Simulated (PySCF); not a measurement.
# Electric field gradients of Mo(NCO)F5, CF₅MoNO

Geometry (Å), atoms numbered from 1 in this order:
```xyz
9

Mo    0.021   -0.013   -0.816
N     0.022   -0.006    1.089
C     0.004    0.004    2.306
O    -0.013    0.012    3.462
F     0.010   -0.016   -2.645
F     1.846   -0.014   -0.868
F    -1.805   -0.011   -0.856
F     0.024    1.813   -0.854
F     0.024   -1.838   -0.843
```

Calculated values (PySCF 2.14.0): field gradients with picture change, PBE0/pcSseg-1 (x2c-TZVPall-2c with s functions decontracted on Mo), spin–orbit X2C-1e with SNSO screening, isolated molecule, finite nuclei, structure from PBE0-D3(BJ)/def2-SVP.

Quadrupole moments (barn): 95Mo -0.022, 17O -0.02558, 14N 0.02044. Density functionals give field gradients at transition metals only roughly, most of all for d10 centres.

(1) Give Vzz, the asymmetry η and eQq/h.

(2) What do the heavy atoms' gradients become without picture change?

Answers

(1) 
| nucleus | atoms | Vzz (au) | η | eQq/h (MHz) |
| --- | --- | --- | --- | --- |
| 95Mo | Mo1 | -0.382 | 0.02 | 1.97 |
| 17O | O4 | 0.448 | 0.02 | -2.69 |
| 14N | N2 | 0.268 | 0.03 | 1.29 |

(2) 
```csv
atoms,with picture change,without
Mo1,-0.382,-0.383
```

Vzz in au. Without picture change the untransformed operator acts on decoupled orbitals, whose amplitude near the nucleus is too large.

The PySCF run behind this (9 atoms in its input) needed 4.4 min (wall time) on one thread of Arm Neoverse V2, with a peak memory of 1.6 GiB. The host was shared with other jobs.
